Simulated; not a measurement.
C5H4N (SMILES [c]1ccccn1), doublet (typed; the unrestricted solution is spin-contaminated), at a GFN2-xTB geometry; the program with MP2/STO-3G.

Starting point, a job that works:

Input for the program:
Input:
```yaml
crystal:
  periodic: [false, false, false]
  atoms:
    - {symbol: N, position_ang: [-0.00964627, 0.06176618, 1.39312429]}
    - {symbol: C, position_ang: [0.01052145, 0.05563648, -1.32151880]}
    - {symbol: C, position_ang: [0.00843127, 1.16003225, 0.73652206]}
    - {symbol: C, position_ang: [-0.01902078, -1.10785450, 0.76767008]}
    - {symbol: C, position_ang: [-0.00911288, -1.14219824, -0.61640106]}
    - {symbol: C, position_ang: [0.01996666, 1.26655828, -0.63906399]}
    - {symbol: H, position_ang: [0.01851369, 0.04961327, -2.40308632]}
    - {symbol: H, position_ang: [-0.03428343, -2.00036717, 1.37795163]}
    - {symbol: H, position_ang: [-0.01659046, -2.08816683, -1.13625412]}
    - {symbol: H, position_ang: [0.03516978, 2.21351181, -1.15373102]}
basis:
  gaussian:
    orbitals: STO-3G
magnetization: {spin_polarized: true, initial_magnetization: 1}
correlation: {method: mp2}
```

It converges to -243.26174 Eh.

Edit:
```diff
 magnetization: {spin_polarized: true, initial_magnetization: 1}
-correlation: {method: mp2}
+correlation: {method: mp2, frozen_orbitals: {"N": 0}}
```

Question: Predict the outcome of the edited job.

Answer: frozen_orbitals names only one element. The program stops before any SCF cycle: `Error: "frozen_orbitals" has no count for C`.

Edit:
```diff
 crystal:
-  periodic: [false, false, false]
+  periodic: [true, true, true]
   atoms:
```

Question: What happens when this is run?

Answer: periodic was left true beside a Gaussian basis. The program stops before any SCF cycle: `Error: YAML parse error: error: line 2 column 3: crystal: missing field 'lattice' (a structure is typed as 'lattice' and 'atoms', a molecule's as 'atoms' in Å alone, or read from a run's directory, 'checkpoint')`.

Edit:
```diff
     orbitals: STO-3G
-magnetization: {spin_polarized: true, initial_magnetization: 1}
+magnetization: {spin_polarized: true, initial_magnetization: 2}
 correlation: {method: mp2}
```

Question: What does the program do after this edit?

Answer: initial_magnetization was given the multiplicity, not the unpaired electrons. The program stops before any SCF cycle: `Error: a molecule whose nuclei and cores have a total charge of 41 cannot have a net charge of 0 together with 2 unpaired electrons`.

Edit:
```diff
     orbitals: STO-3G
-magnetization: {spin_polarized: true, initial_magnetization: 1}
 correlation: {method: mp2}
```

Question: What does the program do after this edit?

Answer: The magnetization block was left out for an open shell. The run ends without an error, but with the result of another method (restricted open-shell): -243.31180 Eh against -243.26174 Eh for the correct input (-31.41 kcal/mol). Signs: <S^2> 0.75 in place of 1.68.
